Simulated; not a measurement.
Trial structure: GeH2(OH)2, start shape: square pyramidal with the centre at the apex.

```xyz
7

Ge    -0.4070    -0.3008     0.7134
O      1.3652    -0.3008    -0.1130
H      2.1083    -0.3008     0.5105
O     -0.4070     1.4714    -0.1130
H     -0.4070     1.4714    -1.0830
H     -1.8457    -0.3008     0.0425
H     -0.4070    -1.7395     0.0425
```
Charge 0, spin multiplicity 1.

Problem. Does this structure survive relaxation with PBE/def2-TZVP, restricted, and what comes out?

Solution. After 14 energy evaluations the energy has fallen by 507.2 kJ/mol and the intended bonds are there, in a shape that is tetrahedral. The end point (C2): minimum.

Final distances Ge1–O2 1.801 Å, Ge1–O4 1.801 Å, Ge1–H6 1.545 Å, Ge1–H7 1.545 Å; angles at Ge1 103, 103, 110, 112, 112, 116°.

Bonds are judged by distance (1.2 times the sum of covalent radii, 1.32 for bridging hydrogen, 1.5 where pieces are held stiffly; atoms across a flat four-ring of two O, N, S or halogen bridges, and doubly bridged s-block atoms, are not joined).
